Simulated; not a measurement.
Results of a calculation; reference values are marked as such.
The barium ion Ba14+, configuration [Ar] 3d9 4s2 4p6 4d7 (not the ground configuration). Code: a radial shooting solver on a logarithmic mesh with Libxc functionals. Model: scalar-relativistic Kohn-Sham, PBE, spin-polarised, spherical densities, finite nucleus; open shells are filled with parallel spins first (spin-orbit coupling, left out, can overturn this in heavy ions); Fermi nuclear charge, rms radius 4.8378 fm.

Unscreened Slater integrals over Kohn-Sham orbitals (eV). They are taken over the spin-up orbitals.

F0(4d,4d): 34.277
F2(4d,4d): 17.632
F4(4d,4d): 11.910
F0(4d,4p): 35.199
F2(4d,4p): 18.237
G1(4d,4p): 23.098
G3(4d,4p): 14.590
F0(4d,4s): 35.902
G2(4d,4s): 18.045
F0(4p,4p): 36.252
F2(4p,4p): 19.115
F0(4p,4s): 37.017
G1(4p,4s): 25.269
F0(4s,4s): 37.852

Derived for the open shells (J is the average intra-shell exchange parameter used in DFT+U). 4d: Racah B = F2/49 - 5 F4/441 = 0.2248 eV, C = 35 F4/441 = 0.9453 eV, C/B = 4.20, F4/F2 = 0.675, J = (F2 + F4)/14 = 2.110 eV.

Timing: the run behind this took 0.26 s of wall time on one thread (processor not recorded).
